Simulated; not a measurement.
Start from `O[SiH2]C[SiH](O)F` and change one atom or group to get `[OH][GeH2][CH2][SiH](O)F`.

PBE0-D4/def2-TZVP geometries, multiplicity 1. Each molecule was computed in one conformer, which needn't be the lowest.

Scalar relativity is left out up to krypton.

```tsv
property	`O[SiH2]C[SiH](O)F`
HOMO energy (PBE/def2-TZVPP) / eV	-7.23
HOMO energy (B3LYP/def2-TZVPP) / eV	-8.40
LUMO energy (B3LYP/def2-TZVPP) / eV	-0.40
LUMO energy (PBE0/def2-TZVPP) / eV	-0.12
size of the dipole moment (ωB97M-V/def2-TZVPP) / D	3.15
LUMO energy (PBE/def2-TZVPP) / eV	-0.98
```

Task: What does the change do to each property? (Estimate.)

Result: Computed: 
```json
{"property": "HOMO energy (PBE/def2-TZVPP) / eV", "`[OH][GeH2][CH2][SiH](O)F`": "-7.13", "shift": "0.10"}
{"property": "HOMO energy (B3LYP/def2-TZVPP) / eV", "`[OH][GeH2][CH2][SiH](O)F`": "-8.32", "shift": "0.08"}
{"property": "LUMO energy (B3LYP/def2-TZVPP) / eV", "`[OH][GeH2][CH2][SiH](O)F`": "-0.43", "shift": "-0.03"}
{"property": "LUMO energy (PBE0/def2-TZVPP) / eV", "`[OH][GeH2][CH2][SiH](O)F`": "-0.15", "shift": "-0.03"}
{"property": "size of the dipole moment (ωB97M-V/def2-TZVPP) / D", "`[OH][GeH2][CH2][SiH](O)F`": "3.44", "shift": "0.29"}
{"property": "LUMO energy (PBE/def2-TZVPP) / eV", "`[OH][GeH2][CH2][SiH](O)F`": "-1.01", "shift": "-0.03"}
```

Dipoles are sizes alone; their direction can turn.

B3LYP here is the variant with VWN-RPA as its local correlation; programs differ in this.

Positive LUMOs are unbound, so they and the gaps depend on the basis.

Wall-clock times of runs on species here (13 atoms): PBE0-D4/def2-TZVPP single point (2 runs), 3.3 to 4.8 s each; wB97M-V/def2-TZVPP single point (2 runs), 6 to 9 s each; PBE0-D4/def2-TZVP relaxation (2 runs), 35 to 36 s each. They ran on one NVIDIA H100 GPU, with 2 threads of AMD EPYC 7R13. The hosts and some GPUs were shared, and the program was a development build.
